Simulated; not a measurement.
`C=[N][AlH][SiH3]` + `CCOB(F)Cl` → `FB(Cl)O[SiH3]` + `C=[N][AlH][CH2]C`  (redistribution)

Gas-phase electronic energies from the program, PBE0-D4/def2-TZVP geometries. CCSD(T)/CBS is the MP2 limit (def2-TZVPP, def2-QZVPP) plus CCSD(T) − MP2 in def2-TZVPP, frozen cores. This one scheme is used for every species. DFT in def2-TZVPP. B3LYP here is the variant with VWN-RPA as its local correlation; programs differ in this. HSE06 is defined as in plane-wave codes. Each species was taken in one conformer, which may not be the lowest.

```csv
level,ΔE (kJ/mol),difference from CCSD(T)/CBS
LDA (SPW92),-103.7,32.5
PBE-D4,-108.3,27.9
revPBE-D4,-108.7,27.5
BLYP-D4,-125.1,11.1
r2SCAN-D4,-127.1,9.1
B97M-V,-128.4,7.8
PBE0-D4,-117.3,18.9
B3LYP-D4,-131.3,4.9
r2SCANh-D4,-129.2,7.0
r2SCAN0-D4,-131.9,4.3
HSE06-D4,-117.3,18.9
BHLYP-D4,-140.4,-4.2
CAM-B3LYP-D4,-135.7,0.5
ωB97M-V,-138.9,-2.7
B2PLYP,-138.5,-2.3
PBE-QIDH,-132.3,3.9
PBE,-109.5,26.7
revPBE,-111.4,24.8
BLYP,-127.2,9.0
PBE0,-118.4,17.8
B3LYP,-133.0,3.2
r2SCANh,-129.6,6.6
r2SCAN0,-132.3,3.9
HSE06,-118.3,17.9
BHLYP,-141.9,-5.7
CAM-B3LYP,-136.8,-0.6
HF/def2-SVP,-128.6,7.6
MP2/def2-SVP,-124.7,11.5
CCSD/def2-SVP,-113.0,23.2
CCSD(T)/def2-SVP,-109.6,26.6
HF/def2-TZVPP,-149.3,-13.1
MP2/def2-TZVPP,-146.9,-10.7
SCS-MP2/def2-TZVPP,-145.4,-9.2
CCSD/def2-TZVPP,-135.6,0.6
CCSD(T)/def2-TZVPP,-132.0,4.2
HF/def2-QZVPP,-151.7,-15.5
MP2/def2-QZVPP,-150.2,-14.0
SCS-MP2/def2-QZVPP,-148.7,-12.5
HF/CBS(def2),-152.0,-15.8
CCSD/CBS(def2),-139.8,-3.6
CCSD(T)/CBS,-136.2,0
```

Largest T1 diagnostic among the species: 0.015.

From BLYP to BHLYP (50 % exact exchange), in def2-TZVPP and without D4, ΔE moves by −14.8 kJ/mol. Leaving LDA and LC-ωPBE aside and taking each functional with its dispersion term where it has one, the values spread over 32.1 kJ/mol, from BHLYP-D4 to PBE-D4. LDA lies +5.8 kJ/mol from PBE without D4. At CCSD(T), def2-SVP lies +26.6 kJ/mol from the extrapolated value and def2-TZVPP +4.2 kJ/mol.

CCSD(T)/CBS has its own doubt, a few kJ/mol and more with outer-core shells, so smaller differences from it don't rank the levels.

Wall-clock times of runs on species here (8 to 13 atoms): revPBE-D4/def2-TZVPP single point (4 runs), 2 to 3.6 s each; CAM-B3LYP-D4/def2-TZVPP single point (4 runs), 3.2 to 6 s each; B97M-V/def2-TZVPP single point (4 runs), 7 to 11 s each; PBE0-D4/def2-TZVP vibrational analysis (4 runs), 2.1 to 3.7 min each. They ran on 2 to 4 threads of various AMD EPYC, Arm Neoverse and Intel Xeon processors (where recorded). Some hosts were shared, and the program was a development build.
